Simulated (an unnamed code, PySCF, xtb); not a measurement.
Energy difference R1 → P1, each structure at its B3LYP-D3(BJ)/def2-TZVP stationary point, reached from a drawn start. The two are conformations of one hydrogen-bonded complex, H2B–O–SnH3···HCl, and differ by a turn of the SnH3 group. In R1 one Sn–H bond eclipses the O–B bond; P1 is staggered, has an exact mirror plane, and may be the saddle point of that turn rather than a second minimum.
R1, BClH6OSn (SMILES B[O][SnH3].Cl) (charge 0, multiplicity 1):
```
atom    x (Å)    y (Å)    z (Å)
----  -------  -------  -------
O      0.4799   0.0857  -0.0462
Sn    -1.5017  -0.1232   0.3197
H     -1.6754  -1.7813   0.6502
H     -2.2325   0.3843  -1.1285
H     -1.8012   0.8948   1.6527
B      1.3635   0.8578   0.6117
H      1.0112   1.5346   1.5399
H      2.5022   0.8480   0.2444
H      0.9183  -0.9336  -1.4152
Cl     0.9360  -1.7672  -2.4288
```
P1, BClH6OSn (SMILES B[O][SnH3].Cl) (charge 0, multiplicity 1):
```xyz
10

O      0.4451     0.0705     0.0000
Sn    -1.5707    -0.1393     0.0000
H     -1.7630    -1.8255     0.0000
H     -2.0884     0.6363    -1.4249
H     -2.0884     0.6363     1.4249
B      1.1064     1.2430     0.0000
H      0.5028     2.2835     0.0000
H      2.3020     1.2190     0.0000
H      1.3319    -1.4536     0.0000
Cl     1.8223    -2.6701     0.0000
```

```tsv
level	reaction energy (kcal/mol)
GFN1-xTB	0.55
HF/def2-SVPD	-0.08
PBE-D4/def2-TZVPPD	0.19
BLYP-D3(BJ)/def2-TZVPPD	0.21
r2SCAN-D3(BJ)/def2-TZVPPD	0.16
r2SCAN-D4/def2-TZVPPD	0.16
B3LYP/def2-TZVPPD	0.05
PBE0/def2-TZVPPD	0.08
PBE0-D3(BJ)/def2-TZVPPD	0.13
CAM-B3LYP/def2-TZVPPD	0.06
CAM-B3LYP-D3(BJ)/def2-TZVPPD	0.12
CAM-B3LYP-D4/def2-TZVPPD	0.12
wB97X-V/def2-TZVPPD	0.10
B2PLYP-D4/def2-TZVPPD	0.09
MP2/CBS(def2-TZVPPD, def2-QZVPPD)	0.11
SCS-MP2/def2-TZVPPD	0.02
CCSD/def2-SVPD	0.12
CCSD/def2-TZVPPD	0.02
CCSD(T)/def2-TZVPPD	0.05
MP2/CBS(def2-TZVPPD, def2-QZVPPD) + ΔCCSD(T)/def2-TZVPPD	0.08
```

P less R. No zero-point or thermal terms; no spin–orbit coupling. One arrangement of each flexible species, with no search for the lowest. No counterpoise correction.

Correlated levels freeze the cores. In cc and def2 sets filled d and f shells under p-block atoms count as core. CBS(a, b) extrapolates the correlation energy as X⁻³ and adds the Hartree–Fock energy of set b.

Run with the unnamed code; PySCF for the D3/D4 terms; xtb for the GFN methods. No computed number here is a measurement. Elements past Kr take the def2 small-core potentials, without spin–orbit coupling.
